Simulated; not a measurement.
Values are calculated unless marked as measured or tabulated.
All-electron atom: Ga3+ in [Ar] 3d10.

Code: a radial shooting solver on a logarithmic mesh with Libxc functionals. Model: scalar-relativistic Kohn-Sham, BLYP, spin-polarised, spherical densities, point nucleus.

Energy parts (hartree):
part                       energy
total                 -1942.17863
kinetic                1975.33795
electron-nucleus      -4645.36205
Hartree                 802.93486
exchange-correlation    -75.08939

Orbitals (lengths in bohr, moments of r in powers of bohr; <r^-3> diverges for s and p1/2):
orbital  occ.  eigenvalue (hartree)  <r^-3>
1s          2             -377.3048       -
2s          2             -47.62975       -
2p          6             -41.63307   891.5
3s          2              -6.67201       -
3p          6              -4.86469   117.9
3d         10              -1.92849   11.93
4s          0              -1.35914       -
4p          0              -1.01750   10.10

The highest occupied level is 3d at -52.477 eV. For comparison, the ionisation energy in NIST's Atomic Spectra Database is 63.24 eV (measured). In exact Kohn-Sham theory the highest level is minus the ionisation energy, but local and semilocal functionals leave it too shallow, through self-interaction and a potential that decays too fast; potentials with the right tail come closer. The density falls to 0.001 e/bohr^3 at r = 2.59 bohr.

Run time: the run behind this needed 0.18 s (wall time) on one thread (processor not recorded).
